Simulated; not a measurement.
Program: an electronic-structure code.

The input (input.yaml):

```yaml
crystal:
  periodic: [false, false, false]
  atoms:
    - { symbol: B, position_ang: [-0.316914, 1.321357, 0.845711] }
    - { symbol: Si, position_ang: [0.81169, 0.095391, -0.340577] }
    - { symbol: C, position_ang: [1.923553, -1.314644, 0.262788] }
    - { symbol: C, position_ang: [-1.032807, -0.455116, -0.699251] }
    - { symbol: "N", position_ang: [-1.58725, 0.834236, -0.133072] }
    - { symbol: H, position_ang: [-0.232307, 2.533881, 0.867679] }
    - { symbol: H, position_ang: [-0.506708, 0.809937, 1.937904] }
    - { symbol: H, position_ang: [1.398581, 0.612695, -1.62604] }
    - { symbol: H, position_ang: [2.073139, -2.082604, -0.514114] }
    - { symbol: H, position_ang: [1.498409, -1.798623, 1.156714] }
    - { symbol: H, position_ang: [2.917748, -0.924128, 0.537652] }
    - { symbol: H, position_ang: [-1.321231, -1.266829, -0.013916] }
    - { symbol: H, position_ang: [-1.440611, -0.680637, -1.697593] }
    - { symbol: H, position_ang: [-1.707949, 1.521553, -0.880037] }
    - { symbol: H, position_ang: [-2.499341, 0.742832, 0.325452] }
basis:
  gaussian: { orbitals: def2-SVP }
hamiltonian:
  xc: b3lyp
neb:
  order_check: false
  images: 0
  f_tol: 0.05
  max_iterations: 8
  max_displacement: 0.5
  optimiser: fire
  final_atoms:
    - { symbol: B, position_ang: [0.70035623, 1.80487386, 0.81858453] }
    - { symbol: Si, position_ang: [0.49121896, 0.14004062, -0.06428377] }
    - { symbol: C, position_ang: [1.80073935, -1.21707419, -0.0659856] }
    - { symbol: C, position_ang: [-1.19077002, -0.60761137, -0.53519061] }
    - { symbol: "N", position_ang: [-2.29241351, 0.33440247, -0.39864595] }
    - { symbol: H, position_ang: [1.81298657, 2.11030303, 1.17142176] }
    - { symbol: H, position_ang: [-0.22611022, 2.57164492, 0.87760298] }
    - { symbol: H, position_ang: [0.34800475, 0.70576495, 1.56274257] }
    - { symbol: H, position_ang: [2.06703995, -1.47166176, -1.10671031] }
    - { symbol: H, position_ang: [1.45132438, -2.14148362, 0.42046867] }
    - { symbol: H, position_ang: [2.71621956, -0.87183133, 0.43734477] }
    - { symbol: H, position_ang: [-1.35817097, -1.47222572, 0.1346693] }
    - { symbol: H, position_ang: [-1.05440095, -1.05894165, -1.54902832] }
    - { symbol: H, position_ang: [-2.12233531, 1.18692635, -0.93068767] }
    - { symbol: H, position_ang: [-3.16568676, -0.06382555, -0.74300235] }
  initial_path:
    images:
      - { positions_ang: [[-0.316914, 1.321357, 0.845711], [0.81169, 0.095391, -0.340577], [1.923553, -1.314644, 0.262788], [-1.032807, -0.455116, -0.699251], [-1.58725, 0.834236, -0.133072], [-0.232307, 2.533881, 0.867679], [-0.506708, 0.809937, 1.937904], [1.398581, 0.612695, -1.62604], [2.073139, -2.082604, -0.514114], [1.498409, -1.798623, 1.156714], [2.917748, -0.924128, 0.537652], [-1.321231, -1.266829, -0.013916], [-1.440611, -0.680637, -1.697593], [-1.707949, 1.521553, -0.880037], [-2.499341, 0.742832, 0.325452]] }
      - { positions_ang: [[-0.08784611, 1.34004078, 0.93947039], [0.73073211, 0.12609232, -0.33034145], [1.86469879, -1.27495852, 0.18670003], [-1.06275296, -0.46496628, -0.6432478], [-1.73908675, 0.7626435, -0.28199591], [0.21489239, 2.40331265, 1.01986342], [-0.47792456, 1.01327512, 1.91881176], [1.40913388, 0.77306783, -1.2074236], [1.97962784, -2.01982469, -0.59908962], [1.49064555, -1.77523912, 1.09754511], [2.87151508, -0.8748916, 0.42492453], [-1.35566354, -1.20527691, 0.11328678], [-1.40212979, -0.81339273, -1.60184026], [-1.7964468, 1.37538794, -1.07502738], [-2.66139311, 0.5840307, 0.067664]] }
      - { positions_ang: [[0.14122177, 1.35872455, 1.03322979], [0.64977421, 0.15679365, -0.32010589], [1.80584458, -1.23527303, 0.11061207], [-1.09269891, -0.47481656, -0.58724461], [-1.8909235, 0.691051, -0.43091982], [0.66209178, 2.27274431, 1.17204784], [-0.44914113, 1.21661325, 1.89971952], [1.41968675, 0.93344066, -0.7888072], [1.88611669, -1.95704537, -0.68406524], [1.48288211, -1.75185524, 1.03837622], [2.82528215, -0.8256552, 0.31219706], [-1.39009609, -1.14372482, 0.24048956], [-1.36364858, -0.94614845, -1.50608753], [-1.8849446, 1.22922287, -1.27001775], [-2.82344522, 0.4252294, -0.19012401]] }
      - { positions_ang: [[0.37028966, 1.37740833, 1.12698918], [0.56881632, 0.18749497, -0.30987034], [1.74699037, -1.19558755, 0.0345241], [-1.12264487, -0.48466684, -0.53124141], [-2.04276025, 0.6194585, -0.57984372], [1.10929117, 2.14217596, 1.32423226], [-0.42035769, 1.41995137, 1.88062727], [1.43023963, 1.09381349, -0.37019079], [1.79260553, -1.89426606, -0.76904087], [1.47511866, -1.72847136, 0.97920732], [2.77904923, -0.77641881, 0.1994696], [-1.42452863, -1.08217273, 0.36769233], [-1.32516738, -1.07890418, -1.41033479], [-1.97344241, 1.08305781, -1.46500813], [-2.98549733, 0.26642809, -0.44791201]] }
      - { positions_ang: [[0.59935755, 1.39609211, 1.22074858], [0.48785842, 0.2181963, -0.29963478], [1.68813616, -1.15590207, -0.04156386], [-1.15259082, -0.49451712, -0.47523822], [-2.194597, 0.54786599, -0.72876763], [1.55649056, 2.01160762, 1.47641668], [-0.39157425, 1.6232895, 1.86153503], [1.4407925, 1.25418632, 0.04842561], [1.69909437, -1.83148674, -0.85401649], [1.46735521, -1.70508748, 0.92003843], [2.7328163, -0.72718241, 0.08674213], [-1.45896118, -1.02062065, 0.49489511], [-1.28668617, -1.2116599, -1.31458206], [-2.06194021, 0.93689274, -1.6599985], [-3.14754944, 0.10762679, -0.70570002]] }
      - { positions_ang: [[0.62460722, 1.49828754, 1.12020756], [0.48869856, 0.19865738, -0.24079703], [1.71628695, -1.1711951, -0.0476693], [-1.16213562, -0.52279068, -0.49022632], [-2.21905113, 0.49450011, -0.64623721], [1.62061456, 2.03628147, 1.40016795], [-0.35020824, 1.86037836, 1.61555202], [1.16759557, 1.11708097, 0.42700485], [1.79108077, -1.7415305, -0.91718994], [1.4633475, -1.81418652, 0.79514599], [2.72866712, -0.76334464, 0.17439279], [-1.43376363, -1.13352191, 0.40483866], [-1.22861486, -1.17348034, -1.37319362], [-2.07703899, 0.99940114, -1.47767079], [-3.15208377, 0.0647637, -0.7150256]] }
      - { positions_ang: [[0.64985689, 1.60048298, 1.01966655], [0.48953869, 0.17911846, -0.18195927], [1.74443775, -1.18648813, -0.05377473], [-1.17168042, -0.55106424, -0.50521442], [-2.24350526, 0.44113423, -0.56370679], [1.68473856, 2.06095533, 1.32391922], [-0.30884224, 2.09746721, 1.369569], [0.89439863, 0.97997563, 0.80558409], [1.88306716, -1.65157425, -0.9803634], [1.45933979, -1.92328555, 0.67025355], [2.72451793, -0.79950687, 0.26204345], [-1.40856608, -1.24642318, 0.31478221], [-1.17054356, -1.13530078, -1.43180519], [-2.09213776, 1.06190954, -1.29534309], [-3.1566181, 0.02190062, -0.72435119]] }
      - { positions_ang: [[0.67510656, 1.70267842, 0.91912554], [0.49037882, 0.15957954, -0.12312152], [1.77258855, -1.20178116, -0.05988016], [-1.18122522, -0.5793378, -0.52020251], [-2.26795938, 0.38776835, -0.48117637], [1.74886256, 2.08562918, 1.24767049], [-0.26747623, 2.33455607, 1.12358599], [0.62120169, 0.84287029, 1.18416333], [1.97505355, -1.56161801, -1.04353685], [1.45533209, -2.03238459, 0.54536111], [2.72036875, -0.8356691, 0.34969411], [-1.38336852, -1.35932445, 0.22472575], [-1.11247225, -1.09712122, -1.49041675], [-2.10723654, 1.12441794, -1.11301538], [-3.16115243, -0.02096247, -0.73367677]] }
      - { positions_ang: [[0.70035623, 1.80487386, 0.81858453], [0.49121896, 0.14004062, -0.06428377], [1.80073935, -1.21707419, -0.0659856], [-1.19077002, -0.60761137, -0.53519061], [-2.29241351, 0.33440247, -0.39864595], [1.81298657, 2.11030303, 1.17142176], [-0.22611022, 2.57164492, 0.87760298], [0.34800475, 0.70576495, 1.56274257], [2.06703995, -1.47166176, -1.10671031], [1.45132438, -2.14148362, 0.42046867], [2.71621956, -0.87183133, 0.43734477], [-1.35817097, -1.47222572, 0.1346693], [-1.05440095, -1.05894165, -1.54902832], [-2.12233531, 1.18692635, -0.93068767], [-3.16568676, -0.06382555, -0.74300235]] }
```

Launched with:

```bash
$ dft run input.yaml --threads 2 --pin off --max-ram 3072MiB --backend cpu --events-out ev --progress --plain --runs-dir out
```

Task: What happens when this is run?

Result: The program refused the input.

```
Error: 2 input errors — fix all and re-run
  1. invalid value for `neb.images`: must be ≥ 1; got 0
  2. invalid value for `neb.initial_path`: its number of entries is 9 where neb.images is 0 — a listed band holds both endpoints and every movable image in path order, neb.images + 2 = 2 entries, and is never re-spaced: set neb.images to 7, or list 2 entries
```

The B3LYP/def2-SVP path search behind this (15 atoms in its input) lasted 0.02 s of wall time on 2 threads of Arm Neoverse V2. The host was shared, so the time is rough. The program was a development build.
